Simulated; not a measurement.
A geometry optimisation was started from the structure below. Cl4HSi2 (intended: SMILES Cl[SiH][Si](Cl)(Cl)Cl), flat 2D drawing taken as the geometry.

```xyz
7

Cl    -2.2784     1.7291     0.0000
Si    -1.2358    -0.0767     0.0000
Si     0.8494    -0.0767     0.0000
Cl     2.9345    -0.0767     0.0000
Cl     0.8494    -2.1618     0.0000
Cl     0.8494     2.0085     0.0000
H     -1.9684    -1.3456     0.0000
```
Charge 0, spin multiplicity 2.

Calculation: PBE0/def2-TZVP, unrestricted.

After 8 energy evaluations the energy has fallen by 10.6 kcal/mol and the intended bonds are there. The end point (Cs): saddle of order 2, 131i, 44i cm⁻¹. The lowest imaginary mode moves mainly H7. The symmetry of the start probably held the run here.
Pushed off the saddle, the structure relaxes by a further 47.2 kcal/mol and now the bonds are those of the previous point (now against before: Cl–Si 2.04/2.05 against 2.03/2.06/2.11/2.16 Å; Si–Si 2.33 against 2.24 Å; sorted bond angles differing by up to 67°, as the SiCl3 silicon goes from square planar to tetrahedral). The end point (C1): minimum.

Final geometry:
```xyz
7

Cl    -2.1135     1.5874     0.9580
Si    -1.4653    -0.0853    -0.0363
Si     0.8537    -0.0466    -0.2768
Cl     1.8579     0.0624     1.4974
Cl     1.3909    -1.7737    -1.2259
Cl     1.4066     1.5460    -1.4210
H     -1.9301    -1.2902     0.7043
```

At the end point <S²> = 0.75. Bonds are judged by distance (1.2 times the sum of covalent radii, 1.32 for bridging hydrogen, 1.5 where pieces are held stiffly; atoms across a flat four-ring of two O, N, S or halogen bridges, and doubly bridged s-block atoms, are not joined).
